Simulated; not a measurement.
`C#CCBCC` + `BC` → `BCBCC#C` + ethane  (formal exchange of groups at a B–C bond)

Gas-phase electronic energies from the program, PBE0-D4/def2-TZVP geometries. CCSD(T)/CBS is the MP2 limit (def2-TZVPP, def2-QZVPP) plus CCSD(T) − MP2 in def2-TZVPP, frozen cores. This one scheme is used for every species. Functionals use def2-TZVPP. Each species was taken in one conformer, which may not be the lowest.

`C#CCBCC`:

```xyz
15

C     1.502   -0.252    2.240
C     0.558    0.336    1.779
C    -0.616    0.895    1.134
B    -1.010   -0.413    0.340
C    -0.507   -0.727   -1.101
C     0.469    0.238   -1.759
H     2.345   -0.736    2.672
H    -1.347    1.211    1.881
H    -0.335    1.747    0.509
H    -1.702   -1.214    0.905
H    -1.426   -0.816   -1.703
H    -0.111   -1.751   -1.109
H     0.042    1.240   -1.853
H     1.388    0.330   -1.173
H     0.750   -0.089   -2.763
```

`BC`:

Z-matrix (Å, degrees):
```
C
B 1 1.548
H 1 1.091 2 115.2
H 1 1.105 2 103.3 3 -114.8
H 1 1.091 2 115.2 3 130.4
H 2 1.199 1 120.9 3 -157.0
H 2 1.199 1 120.9 3 26.7
```

`BCBCC#C`:

```xyz
14

B     0.638   -1.049   -0.415
C     0.892   -0.272    1.061
B     0.539    1.046    0.446
C    -1.054    1.351    0.231
C    -1.197    0.217   -0.608
C    -0.972   -0.845   -1.202
H     1.420   -0.793   -1.291
H     0.466   -2.215   -0.154
H     0.218   -0.728    1.786
H     1.936   -0.450    1.313
H     1.304    1.759   -0.133
H    -1.651    1.278    1.142
H    -1.222    2.294   -0.288
H    -1.317   -1.591   -1.886
```

`CC`:

Cartesian coordinates in Å:
```
C 0.430 -0.306 -0.546
C -0.430 0.306 0.546
H -0.032 -1.206 -0.960
H 0.582 0.393 -1.372
H 1.415 -0.587 -0.168
H 0.032 1.206 0.960
H -0.582 -0.393 1.372
H -1.415 0.587 0.168
```

**Question.** Is it downhill or uphill in electronic energy at CCSD(T)/CBS, and by how much? (Estimate.)

**Answer.** Computed: Downhill: ΔE = -18.7 kJ/mol.

**Question.** What do these levels give: PBE-D4, r2SCAN-D4, ωB97X-V, ωB97M-V, PBE, r2SCAN, HF/def2-TZVPP, HF/def2-QZVPP, MP2/def2-QZVPP, SCS-MP2/def2-QZVPP, MP2/CBS(def2), CCSD/CBS(def2)? (An estimate is asked.)

**Answer.** The program gave: PBE-D4 -56.4, r2SCAN-D4 -43.8, ωB97X-V -16.5, ωB97M-V -23.0, PBE -53.0, r2SCAN -43.5, HF/def2-TZVPP 56.7, HF/def2-QZVPP 56.3, MP2/def2-QZVPP -26.1, SCS-MP2/def2-QZVPP -7.7, MP2/CBS(def2) -25.5, CCSD/CBS(def2) -3.7 kJ/mol.

Largest T1 diagnostic among the species: 0.016.

From PBE to PBE0 (25 % exact exchange), in def2-TZVPP and without D4, ΔE moves by +12.5 kJ/mol. The D4 term adds −6.1 kJ/mol with B3LYP and −2.5 kJ/mol with PBE0; it sums over pairs of atoms, weighted by their polarisabilities, and B3LYP, whose exchange is more repulsive, gets the larger term. In def2-TZVPP, CCSD(T) changes the Hartree–Fock value by −76.5 kJ/mol (the triples alone add −15.0 kJ/mol) and MP2 changes it by −83.4 kJ/mol.

B3LYP here is the variant with VWN-RPA as its local correlation; programs differ in this.

Wall-clock times of runs on species here (7 to 15 atoms): PBE0-D4/def2-TZVPP single point (4 runs), 0.65 to 16 s each on 2 to 4 threads; B97M-V/def2-TZVPP single point (3 runs), 1.8 to 12 s each on 2 to 4 threads; wB97X-V/def2-TZVPP single point (4 runs), 2.4 to 31 s each on 2 to 4 threads; PBE0-D4/def2-TZVP vibrational analysis (3 runs), 20 s to 4.3 min each on 2 to 4 threads; MP2/def2-QZVPP single point (2 runs), 38 to 96 s each on 4 threads; CCSD(T)/def2-TZVPP single point (4 runs), 6 s to 20 min each on 2 to 4 threads. They ran on Arm Neoverse V1 or Intel Xeon at 2.5 GHz (where recorded). Some hosts were shared, so the times are rough. The program was a development build.
